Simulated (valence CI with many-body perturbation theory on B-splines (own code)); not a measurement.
## Sensitivity of CI+MBPT for Ac⁷⁴⁺

Calculated by valence CI with perturbative core correlation (CI+MBPT): five valence electrons over a frozen Dirac-Fock core [Ne], a basis of 6 s, 6 p, 5 d, 3 f, 1 g functions for each j, with the one-electron correlation potential Σ1 (screened to all orders), the two-electron term Σ2, the three-electron term Σ3, Breit, model QED; selected single and double excitations, second order for the rest, scaled by the run's own slope (own B-spline code, finite nucleus).

No measured spectrum was set against this ion. As an estimate, large intervals hold to a few tenths of a per cent, small ones and those within an open d or f shell to about a per cent. Among the levels kept, up to 810 cm⁻¹ of a level comes from second order outside the variational space, and about a tenth of that is noise between levels of different J, which matters for small intervals.

The reference run has the lowest level (3s^2 3p1/2^2 3p3/2) J=3/2 and an ionisation energy of 9445.10 eV. Its largest variational space holds 10000 state functions.

Levels are named by their leading jj configuration (3d3/2^4 stands for four electrons in 3d with j = 3/2), which in mixed levels can hold well under half, so a name can repeat and another be missing. Letters in brackets count levels of one name in rising energy.

Changed runs:
A. factor on the speed of light 1 → 100; QED terms on → off
B. core polarisation of operators on → off; Breit term on → off
C. highest l in the core sums 6 → 7
D. Davidson iteration limit 60 → 3 (bad on purpose)

Excitation energies of the reference run in cm⁻¹, and shifts in cm⁻¹:

| Level | Reference | B | C | D |
| --- | --- | --- | --- | --- |
| (3s^2 3p1/2^2 3d3/2) J=3/2 | 2353320 | +6216 | +37 | 0 |
| (3s^2 3p1/2^2 3d5/2) J=5/2 | 4036420 | +43675 | +29 | 0 |
| (3s^2 3p1/2 3p3/2^2) J=3/2 | 6927030 | +79543 | -3.5 | 0 |
| (3s^2 3p1/2 3p3/2^2) J=5/2 | 7040770 | +88747 | -3.4 | 0 |
| (3s^2 3p1/2 3p3/2^2) J=1/2 | 7200520 | +76623 | -3.3 | 0 |
| (3s 3p1/2^2 3p3/2^2) J=5/2 | 8843010 | +25780 | +3.9 | 0 |
| (3s 3p1/2^2 3p3/2^2) J=3/2 | 9104780 | +43862 | +16 | 0 |
| (3s 3p1/2^2 3p3/2^2) J=1/2 | 9157390 | +23432 | +8.7 | 0 |
| (3s^2 3p1/2 3p3/2 3d3/2) J=5/2 [a] | 9244450 | +95719 | +33 | 0 |
| (3s^2 3p1/2 3p3/2 3d3/2) J=1/2 [a] | 9284820 | +83206 | +33 | 0 |
| (3s^2 3p1/2 3p3/2 3d3/2) J=3/2 [a] | 9297370 | +83028 | +29 | 0 |
| (3s^2 3p1/2 3p3/2 3d3/2) J=7/2 | 9365750 | +105925 | +34 | 0 |
| Ionisation energy (eV) | 9445.10 | +9.42 | -0.0014 | 0 |

Run A ends with another lowest level, (3s^2 3p1/2 3p3/2^2) J=3/2, and an ionisation energy of 9233.29 eV.

Run D: The Davidson iterations stopped at their limit.

Cost: 5 timed runs behind this (1 unconverged or failed) lasted 26 to 29 s of wall time each (median 27 s), on one thread of Intel Xeon Platinum 8259CL (Skylake/Cascade Lake). The hosts were shared, so the times are rough.
